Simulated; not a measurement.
Reactions of C2H3Cl3Si (`C=C[Si](Cl)(Cl)Cl`).

Isolated molecules relaxed with PBE0-D4/def2-TZVP; ΔE leaves out vibrations. CBS: MP2 limit from def2 TZ/QZ plus the TZ coupled-cluster correction, frozen cores. This one scheme is used for every species. DFT in def2-TZVPP. B3LYP here is the variant with VWN-RPA as its local correlation; programs differ in this. For Br outer-core shells are correlated without core-valence functions, which leaves a few kJ/mol of doubt a bond. Scalar relativity is left out up to krypton. One conformer a species, not always the lowest.

```json
{"reaction": "`C=C[Si](Cl)(Cl)Cl` + `OB(O)O` → `OB(O)O[Si](Cl)(Cl)Cl` + `C=C`", "B3LYP-D4 (kcal/mol)": "-22.6", "PBE0-D4 (kcal/mol)": "-20.2", "CCSD(T)/CBS(def2) (kcal/mol)": "-21.9"}
{"reaction": "`C=C[Si](Cl)(Cl)Cl` + CH₃NH₂ → `CN[Si](Cl)(Cl)Cl` + `C=C`", "B3LYP-D4 (kcal/mol)": "-14.6", "PBE0-D4 (kcal/mol)": "-13.6", "CCSD(T)/CBS(def2) (kcal/mol)": "-14.4"}
{"reaction": "`C=C[Si](Cl)(Cl)Cl` + H₂O → `O[Si](Cl)(Cl)Cl` + `C=C`", "B3LYP-D4 (kcal/mol)": "-22.0", "PBE0-D4 (kcal/mol)": "-20.4", "CCSD(T)/CBS(def2) (kcal/mol)": "-21.2"}
{"reaction": "`C=C[Si](Cl)(Cl)Cl` + `C=CS` → `C=CS[Si](Cl)(Cl)Cl` + `C=C`", "B3LYP-D4 (kcal/mol)": "-10.0", "PBE0-D4 (kcal/mol)": "-10.0", "CCSD(T)/CBS(def2) (kcal/mol)": "-9.7"}
{"reaction": "`C=C[Si](Cl)(Cl)Cl` + NH₃ → `N[Si](Cl)(Cl)Cl` + `C=C`", "B3LYP-D4 (kcal/mol)": "-12.6", "PBE0-D4 (kcal/mol)": "-11.8", "CCSD(T)/CBS(def2) (kcal/mol)": "-12.4"}
{"reaction": "`C=C[Si](Cl)(Cl)Cl` + `[SiH3]Br` → `C=C[SiH2]Br` + `Cl[SiH](Cl)Cl`", "B3LYP-D4 (kcal/mol)": "2.1", "PBE0-D4 (kcal/mol)": "1.9", "CCSD(T)/CBS(def2) (kcal/mol)": "1.6"}
{"reaction": "`C=C[Si](Cl)(Cl)Cl` + `F[SiH]1[CH2][AlH]1` → `C=C[Si](F)(Cl)Cl` + `Cl[SiH]1[CH2][AlH]1`", "B3LYP-D4 (kcal/mol)": "-3.7", "PBE0-D4 (kcal/mol)": "-3.7", "CCSD(T)/CBS(def2) (kcal/mol)": "-3.6"}
{"reaction": "`C=C[Si](Cl)(Cl)Cl` + `N[SiH2]S` → `C=CS[SiH2]N` + `Cl[SiH](Cl)Cl`", "B3LYP-D4 (kcal/mol)": "11.3", "PBE0-D4 (kcal/mol)": "11.0", "CCSD(T)/CBS(def2) (kcal/mol)": "12.0"}
```

Largest T1 diagnostic: 0.013, for `F[SiH]1[CH2][AlH]1`.

Wall-clock times of runs on species here (3 to 12 atoms): PBE0-D4/def2-TZVPP single point (20 runs), 0.2 to 6 s each on 2 to 8 threads, plus one NVIDIA H100 GPU for 2 of the runs; B3LYP-D4/def2-TZVPP single point (20 runs), 0.25 to 8.5 s each on 2 to 8 threads, plus one NVIDIA H100 GPU for 2 of the runs; CCSD(T)/def2-TZVPP single point (20 runs), 0.3 s to 3.1 min each on 2 to 8 threads, plus one NVIDIA H100 GPU for 3 of the runs; PBE0-D4/def2-TZVP vibrational analysis (16 runs), 0.8 s to 2.8 min each on 2 to 8 threads. They ran on various AMD EPYC, Arm Neoverse and Intel Xeon processors (where recorded). Some hosts and some GPUs were shared with other jobs. The program was a development build.
